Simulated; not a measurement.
## Nudged elastic band run: Cl$_{2}$Ge$_{2}$H$_{6}$

Input file:

```yaml
crystal:
  periodic: [false, false, false]
  atoms:
    - { symbol: Ge, position_ang: [-0.154549, 0.590575, 0.136019] }
    - { symbol: Ge, position_ang: [-0.062821, 0.412669, 2.550831] }
    - { symbol: H, position_ang: [-1.44603, -0.006482, 3.07243] }
    - { symbol: H, position_ang: [0.991231, -0.644267, 2.901193] }
    - { symbol: H, position_ang: [0.329215, 1.78124, 3.129583] }
    - { symbol: Cl, position_ang: [1.825851, 1.081366, -0.587858] }
    - { symbol: H, position_ang: [-1.120823, 1.600671, -0.503054] }
    - { symbol: Cl, position_ang: [-0.680102, -1.349604, -0.679808] }
    - { symbol: H, position_ang: [0.786121, -3.29949, 1.087913] }
    - { symbol: H, position_ang: [1.145906, -3.753878, 1.58195] }
basis:
  gaussian: { orbitals: def2-SVP }
hamiltonian:
  xc: pbe0
neb:
  order_check: false
  images: 7
  f_tol: 0.03
  max_iterations: 60
  final_atoms:
    - { symbol: Ge, position_ang: [0.10998414, -0.53333105, -0.85878655] }
    - { symbol: Ge, position_ang: [0.19471299, -0.22144526, 3.57367857] }
    - { symbol: H, position_ang: [-1.31612507, -0.4094653, 3.3607845] }
    - { symbol: H, position_ang: [0.57582792, -0.64163245, 5.00083682] }
    - { symbol: H, position_ang: [0.56589608, 1.2519129, 3.3461919] }
    - { symbol: Cl, position_ang: [1.83702411, 0.37515161, -1.76242707] }
    - { symbol: H, position_ang: [-0.48511242, 0.46576805, 0.13699779] }
    - { symbol: Cl, position_ang: [-1.35437051, -0.88931727, -2.39434438] }
    - { symbol: H, position_ang: [0.52950157, -1.88569477, -0.27802756] }
    - { symbol: H, position_ang: [0.95666021, -1.09914647, 2.56429497] }
  initial_path:
    images:
      - { positions_ang: [[-0.154549, 0.590575, 0.136019], [-0.062821, 0.412669, 2.550831], [-1.44603, -0.006482, 3.07243], [0.991231, -0.644267, 2.901193], [0.329215, 1.78124, 3.129583], [1.825851, 1.081366, -0.587858], [-1.120823, 1.600671, -0.503054], [-0.680102, -1.349604, -0.679808], [0.786121, -3.29949, 1.087913], [1.145906, -3.753878, 1.58195]] }
      - { positions_ang: [[-0.11880054, 0.44427883, 0.10277956], [-0.04972929, 0.3051165, 2.6013646], [-1.43251862, -0.12904216, 3.12105767], [1.01640558, -0.72844996, 2.99137171], [0.31426476, 1.68896959, 3.16773564], [1.88954868, 0.83014545, -0.62502084], [-1.03577597, 1.51330368, -0.50290552], [-0.7602689, -1.47006279, -0.69765243], [0.77129872, -2.87269005, 0.95912549], [1.01957459, -3.1687691, 1.57134313]] }
      - { positions_ang: [[-0.08305209, 0.29798265, 0.06954011], [-0.03663759, 0.19756401, 2.6518982], [-1.41900724, -0.25160231, 3.16968534], [1.04158015, -0.81263292, 3.08155042], [0.29931452, 1.59669917, 3.20588828], [1.95324635, 0.57892491, -0.66218368], [-0.95072893, 1.42593637, -0.50275705], [-0.84043579, -1.59052158, -0.71549685], [0.75647643, -2.4458901, 0.83033797], [0.89324318, -2.58366019, 1.56073626]] }
      - { positions_ang: [[-0.04730363, 0.15168648, 0.03630067], [-0.02354588, 0.09001151, 2.70243179], [-1.40549586, -0.37416247, 3.21831302], [1.06675473, -0.89681588, 3.17172912], [0.28436429, 1.50442876, 3.24404092], [2.01694403, 0.32770436, -0.69934652], [-0.8656819, 1.33856905, -0.50260857], [-0.92060269, -1.71098038, -0.73334128], [0.74165415, -2.01909014, 0.70155046], [0.76691177, -1.99855129, 1.55012939]] }
      - { positions_ang: [[-0.01155517, 0.00539031, 0.00306122], [-0.01045417, -0.01754099, 2.75296539], [-1.39198448, -0.49672263, 3.26694069], [1.09192931, -0.98099884, 3.26190783], [0.26941405, 1.41215834, 3.28219355], [2.08064171, 0.07648381, -0.73650936], [-0.78063487, 1.25120173, -0.50246009], [-1.00076958, -1.83143917, -0.7511857], [0.72683186, -1.59229019, 0.57276295], [0.64058035, -1.41344238, 1.53952252]] }
      - { positions_ang: [[0.01882965, -0.12929003, -0.21240072], [0.04083762, -0.06851706, 2.95814369], [-1.37301963, -0.4749083, 3.29040164], [0.96290396, -0.89615724, 3.69664008], [0.34353456, 1.37209698, 3.29819314], [2.01973731, 0.15115076, -0.99298879], [-0.70675425, 1.05484331, -0.34259562], [-1.08916982, -1.59590869, -1.16197537], [0.67749929, -1.66564134, 0.36006532], [0.71960032, -1.3348684, 1.79571563]] }
      - { positions_ang: [[0.04921448, -0.26397037, -0.42786266], [0.09212941, -0.11949312, 3.16332198], [-1.35405478, -0.45309396, 3.3138626], [0.83387861, -0.81131565, 4.13137232], [0.41765506, 1.33203562, 3.31419273], [1.95883291, 0.22581771, -1.24946822], [-0.63287364, 0.85848489, -0.18273115], [-1.17757005, -1.36037822, -1.57276504], [0.62816671, -1.73899248, 0.14736769], [0.79862028, -1.25629443, 2.05190875]] }
      - { positions_ang: [[0.07959931, -0.39865071, -0.6433246], [0.1434212, -0.17046919, 3.36850027], [-1.33508993, -0.43127963, 3.33732355], [0.70485326, -0.72647405, 4.56610457], [0.49177557, 1.29197426, 3.33019231], [1.89792851, 0.30048466, -1.50594764], [-0.55899303, 0.66212647, -0.02286668], [-1.26597028, -1.12484774, -1.98355471], [0.57883414, -1.81234362, -0.06532994], [0.87764025, -1.17772045, 2.30810186]] }
      - { positions_ang: [[0.10998414, -0.53333105, -0.85878655], [0.19471299, -0.22144526, 3.57367857], [-1.31612507, -0.4094653, 3.3607845], [0.57582792, -0.64163245, 5.00083682], [0.56589608, 1.2519129, 3.3461919], [1.83702411, 0.37515161, -1.76242707], [-0.48511242, 0.46576805, 0.13699779], [-1.35437051, -0.88931727, -2.39434438], [0.52950157, -1.88569477, -0.27802756], [0.95666021, -1.09914647, 2.56429497]] }
```

Run as:

```bash
$ dft run input.yaml --threads 4 --pin off --max-ram 5120MiB --backend cpu --events-out ev --progress --plain --runs-dir out
```

Output, in part (warnings, iteration lines, the closing report on the highest movable image, with atoms numbered from 0):

```
NEB end point (image 0): max|allowed force component| = 2.202e-3 eV/Å (the criterion of neb.relax_end_points is 1.000e-2)
NEB end point (image 8): max|allowed force component| = 1.523e-2 eV/Å (the criterion of neb.relax_end_points is 1.000e-2)
NEB iter   1: max|band force component| = 5.497e0 eV/Å  barrier→ = 5.1153 eV  barrier← = 5.0263 eV  Δτ_max = 0.2000 Å  (229 SCF iters)
NEB iter   2: max|band force component| = 2.099e0 eV/Å  barrier→ = 3.0754 eV  barrier← = 2.9864 eV  Δτ_max = 0.2000 Å  (196 SCF iters)
NEB iter   3: max|band force component| = 1.101e0 eV/Å  barrier→ = 2.2178 eV  barrier← = 2.1288 eV  Δτ_max = 0.1982 Å  (183 SCF iters)
NEB iter   4: max|band force component| = 1.623e0 eV/Å  barrier→ = 2.1649 eV  barrier← = 2.0759 eV  CI = image 4  Δτ_max = 0.1949 Å  (179 SCF iters)
NEB iter   5: max|band force component| = 2.234e0 eV/Å  barrier→ = 2.7331 eV  barrier← = 2.6441 eV  CI = image 4  Δτ_max = 0.1958 Å  (180 SCF iters)
NEB iter   6: max|band force component| = 1.197e0 eV/Å  barrier→ = 3.2745 eV  barrier← = 3.1855 eV  CI = image 4  Δτ_max = 0.2000 Å  (183 SCF iters)
NEB iter   7: max|band force component| = 5.866e-1 eV/Å  barrier→ = 3.2007 eV  barrier← = 3.1117 eV  CI = image 4  Δτ_max = 0.1277 Å  (178 SCF iters)
NEB iter   8: max|band force component| = 1.540e0 eV/Å  barrier→ = 3.2909 eV  barrier← = 3.2020 eV  CI = image 4  Δτ_max = 0.0651 Å  (179 SCF iters)
NEB iter   9: max|band force component| = 7.982e-1 eV/Å  barrier→ = 3.2204 eV  barrier← = 3.1315 eV  CI = image 4  Δτ_max = 0.1294 Å  (174 SCF iters)
NEB iter  10: max|band force component| = 1.151e0 eV/Å  barrier→ = 3.2449 eV  barrier← = 3.1559 eV  CI = image 4  Δτ_max = 0.0645 Å  (179 SCF iters)
NEB iter  11: max|band force component| = 4.922e-1 eV/Å  barrier→ = 3.2134 eV  barrier← = 3.1244 eV  CI = image 4  Δτ_max = 0.0734 Å  (175 SCF iters)
NEB iter  12: max|band force component| = 1.319e-1 eV/Å  barrier→ = 3.1959 eV  barrier← = 3.1069 eV  CI = image 4  Δτ_max = 0.0320 Å  (172 SCF iters)
NEB iter  13: max|band force component| = 8.724e-2 eV/Å  barrier→ = 3.1941 eV  barrier← = 3.1052 eV  CI = image 4  Δτ_max = 0.0606 Å  (171 SCF iters)
NEB iter  14: max|band force component| = 5.661e-2 eV/Å  barrier→ = 3.1934 eV  barrier← = 3.1044 eV  CI = image 4  Δτ_max = 0.0410 Å  (177 SCF iters)
NEB iter  15: max|band force component| = 6.282e-2 eV/Å  barrier→ = 3.1925 eV  barrier← = 3.1035 eV  CI = image 4  Δτ_max = 0.0205 Å  (173 SCF iters)
NEB iter  16: max|band force component| = 5.126e-2 eV/Å  barrier→ = 3.1916 eV  barrier← = 3.1026 eV  CI = image 4  Δτ_max = 0.0205 Å  (173 SCF iters)
NEB iter  17: max|band force component| = 4.266e-2 eV/Å  barrier→ = 3.1909 eV  barrier← = 3.1019 eV  CI = image 4  Δτ_max = 0.0205 Å  (172 SCF iters)
NEB iter  18: max|band force component| = 4.033e-2 eV/Å  barrier→ = 3.1903 eV  barrier← = 3.1013 eV  CI = image 4  Δτ_max = 0.0205 Å  (168 SCF iters)
NEB iter  19: max|band force component| = 3.630e-2 eV/Å  barrier→ = 3.1897 eV  barrier← = 3.1008 eV  CI = image 4  Δτ_max = 0.0205 Å  (166 SCF iters)
NEB iter  20: max|band force component| = 3.843e-2 eV/Å  barrier→ = 3.1893 eV  barrier← = 3.1003 eV  CI = image 4  Δτ_max = 0.0102 Å  (166 SCF iters)
NEB iter  21: max|band force component| = 3.053e-2 eV/Å  barrier→ = 3.1891 eV  barrier← = 3.1001 eV  CI = image 4  Δτ_max = 0.0102 Å  (156 SCF iters)
NEB iter  22: max|band force component| = 2.050e-2 eV/Å  barrier→ = 3.1889 eV  barrier← = 3.0999 eV  CI = image 4  Δτ_max = 0.0102 Å  (153 SCF iters)
NEB iter  23: max|band force component| = 3.170e-2 eV/Å  barrier→ = 3.1887 eV  barrier← = 3.0997 eV  CI = image 4  Δτ_max = 0.0205 Å  (23 SCF iters)
NEB iter  24: max|band force component| = 4.244e-2 eV/Å  barrier→ = 3.1885 eV  barrier← = 3.0995 eV  CI = image 4  Δτ_max = 0.0205 Å  (168 SCF iters)
NEB iter  25: max|band force component| = 3.716e-2 eV/Å  barrier→ = 3.1884 eV  barrier← = 3.0994 eV  CI = image 4  Δτ_max = 0.0409 Å  (167 SCF iters)
NEB iter  26: max|band force component| = 3.383e-2 eV/Å  barrier→ = 3.1883 eV  barrier← = 3.0993 eV  CI = image 4  Δτ_max = 0.0409 Å  (162 SCF iters)
NEB iter  27: max|band force component| = 2.894e-2 eV/Å  barrier→ = 3.1883 eV  barrier← = 3.0993 eV  CI = image 4  Δτ_max = 0.0000 Å  (339 SCF iters)
Total energy: -138133.40502268 eV, -5076.3090043985 hartree
Atom 0 at     0.130509    -0.353520     0.038540 Å, force     0.000195    -0.004815     0.000460 eV/Å
Atom 1 at     0.015172    -0.103374     2.789372 Å, force    -0.002522    -0.005892     0.002690 eV/Å
Atom 2 at    -1.509836    -0.119205     3.000897 Å, force     0.000478     0.000651     0.000969 eV/Å
Atom 3 at     0.689293    -1.019637     3.834642 Å, force    -0.002227     0.002274    -0.002888 eV/Å
Atom 4 at     0.550040     1.331979     2.945094 Å, force     0.000389    -0.000716    -0.001263 eV/Å
Atom 5 at     1.904721     0.473819    -0.908029 Å, force     0.005175     0.006847    -0.006407 eV/Å
Atom 6 at    -0.756665     0.915555     0.101434 Å, force    -0.003225     0.003850     0.000177 eV/Å
Atom 7 at    -1.274459    -1.741459    -0.875271 Å, force     0.007223     0.001616     0.005507 eV/Å
Atom 8 at     1.112724    -1.753574     0.418411 Å, force    -0.009273    -0.008825    -0.000788 eV/Å
Atom 9 at     0.752500    -1.217783     1.344110 Å, force     0.003787     0.005011     0.001542 eV/Å
Dipole moment:    -0.021560     0.040182     0.401652 e Å
```

It converged. The band force fell under the threshold earlier too, but the program's further tests of the path sent the band on. Neighbouring images differ by up to 2.7 eV, so the band resolves the path poorly. A vibrational analysis at the climbing image gives one clearly imaginary mode, 1607i cm⁻¹: a first-order saddle point. The orbitals stay closed-shell, which can raise the energy where a bond breaks towards radicals; this wasn't checked here.

Final band (atoms are numbered from 1 in the order of the input):

```csv
image,path coordinate (Å),energy (eV),Ge1–Ge2 (Å),H9–H10 (Å),Ge1–H9 (Å)
0,0.00,0.00,2.42,0.76,4.11
1,1.17,0.00,2.42,0.76,3.82
2,2.33,0.05,2.43,0.76,3.24
3,3.50,0.48,2.46,0.76,2.57
4,4.66,3.19,2.76,1.13,1.75
5,5.56,1.16,3.25,1.71,1.54
6,6.45,0.33,3.68,1.97,1.52
7,7.35,0.11,4.13,2.49,1.53
8,8.24,0.09,4.44,2.98,1.53
```

Run time: 7.6 min on 4 threads of Arm Neoverse V2, with other jobs on the host, peak memory 0.39 GiB.
